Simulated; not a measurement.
Task: The table gives one normalised radial function P(r) = r R(r) of Np22+ in [Xe] 4f14 5d3 (r in bohr). Method: scalar-relativistic Kohn-Sham, r2SCAN, spin-polarised, spherical densities, finite nucleus; open shells are filled with parallel spins first (spin-orbit coupling, left out, can overturn this in heavy ions); meta-GGA in the generalised Kohn-Sham scheme; Fermi nuclear charge, rms radius 5.7436 fm; computed with a radial shooting solver on a logarithmic mesh with Libxc functionals.

r,P
0.0005383,0.0000
0.0007009,0.0000
0.00092,0.0000
0.001198,0.0001
0.00156,0.0001
0.002048,0.0002
0.002666,0.0004
0.003472,0.0009
0.004521,0.0017
0.005934,0.0035
0.007726,0.0069
0.01006,0.0135
0.01321,0.0265
0.0172,0.0497
0.02239,0.0901
0.02939,0.1588
0.03827,0.2587
0.04983,0.3875
0.06489,0.5159
0.08517,0.5752
0.1109,0.4599
0.1444,0.1068
0.1895,-0.4194
0.2468,-0.7884
0.3214,-0.6572
0.4218,0.0767
0.5493,0.9565
0.7153,1.3796
0.9314,1.1086
1.222,0.5109
1.592,0.1313
2.073,0.0161

Which n and l does it have? It may be an empty orbital.

Result: n = 5, l = 2: the number of nodes gives n - l - 1 = 2, the rise at small r (about r^(l+1), flatter next to the nucleus through relativity) gives l, and the extent must fit the shell. The curve is that of 5d up; the table hardly tells the two spins apart. 5d up: eigenvalue -548.61 eV, 2 radial nodes at r = 0.153, 0.412 bohr, <r> = 0.758 bohr, 90 % of the charge inside 1.07 bohr.

Cost: the calculation behind this took 0.25 s (wall time) on one thread (processor not recorded).
